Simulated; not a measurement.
Reactions of CH9AlSiSn (`C[SiH2][AlH][SnH3]`).

Isolated molecules relaxed with PBE0-D4/def2-TZVP; ΔE leaves out vibrations. CBS: MP2 limit from def2 TZ/QZ plus the TZ coupled-cluster correction, frozen cores. This one scheme is used for every species. Double bonds are as drawn, so ΔE can hold a change between cis and trans. Functionals use def2-TZVPP. Elements past krypton have def2 core potentials. For Sn outer-core shells are correlated without core-valence functions, which leaves a few kJ/mol of doubt a bond. Each species was taken in one conformer, which may not be the lowest.

| reaction | CCSD/CBS(def2) (eV) | PBE0-D4 (eV) | MP2/CBS(def2) (eV) |
| --- | --- | --- | --- |
| `C[SiH2][AlH][SnH3]` + `C=CCO[SiH3]` → `C[SiH2][AlH][O][SiH3]` + `C=C[CH2][SnH3]` | -1.98 | -1.81 | -2.13 |
| `C[SiH2][AlH][SnH3]` + `O[SiH3]` → `C[SiH2][AlH][O][SiH3]` + `[SnH4]` | -1.19 | -1.09 | -1.19 |
| `C[SiH2][AlH][SnH3]` + `C#CC(O)Cl` → `C#C[CH](Cl)[SnH3]` + `C[SiH2][AlH][OH]` | -1.59 | -1.35 | -1.74 |
| `C[SiH2][AlH][SnH3]` + `[SiH3]/C=C/[SiH3]` → `C[SiH2]/C=C/[SiH3]` + `[SiH3][AlH][SnH3]` | -0.07 | -0.07 | -0.07 |
| `C[SiH2][AlH][SnH3]` + `BC` → `C[BH][AlH][SiH2]C` + `[SnH4]` | 0.87 | 0.80 | 0.96 |
| `C[SiH2][AlH][SnH3]` + CH₄ → `[CH3][AlH][SiH2]C` + `[SnH4]` | 0.63 | 0.64 | 0.65 |

Task: Give the CCSD(T)/CBS values in the same order. (Estimate.)

Result: Computed: -1.98, -1.17, -1.59, -0.07, 0.87, 0.63 eV.

Largest T1 diagnostic: 0.014, for `[SiH3][AlH][SnH3]`.

Wall times of runs on species here (5 to 15 atoms): PBE0-D4/def2-TZVPP single point (16 runs), 0.25 to 5.5 s each on 2 to 4 threads; PBE0-D4/def2-TZVP vibrational analysis (12 runs), 1.7 s to 13 min each on 2 to 4 threads, plus one NVIDIA H100 GPU for one of the runs. They ran on various AMD EPYC, Arm Neoverse and Intel Xeon processors (where recorded). Some hosts and some GPUs were shared, and the program was a development build.
